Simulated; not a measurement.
Coupled-cluster diagnostics for mu-SMe-B2H5 (CH8B2S).

Geometry of the singlet (B3LYP-D4/def2-SVP):

Cartesian coordinates in Å:
```
B -0.719 -0.319 1.172
S 0.664 -0.907 -0.030
C 1.635 0.611 -0.354
B -1.066 -0.507 -0.770
H -1.705 -0.039 0.310
H -0.477 0.755 1.659
H -1.130 -1.229 1.841
H 2.423 0.681 0.408
H 0.984 1.492 -0.308
H 2.085 0.522 -1.351
H -1.652 -1.511 -1.076
H -1.042 0.450 -1.500
```

Correlated methods freeze 8 core orbitals.

(1) Estimate the CCSD(T) correlation energy, the shares of MP2 and (T), T1 and the reference's ⟨S²⟩ for: charge 0, singlet, own geometry in def2-TZVPP; and the rough time on 4 threads of Intel Xeon on a shared host.

## Answers

(1) 
```csv
state,basis,correlation (eV),MP2 share (%),(T) share (%),T1,⟨S²⟩ (pure),wall time
"charge 0, singlet, own geometry",def2-TZVPP,-19.015,88.0,4.1,0.011,0.00 (0.00),2.8 min
```
Customary marks for T1 are 0.02 (closed shells), 0.045 (open shells) and about 0.05 (3d metals). T1 stays under 0.02 throughout.
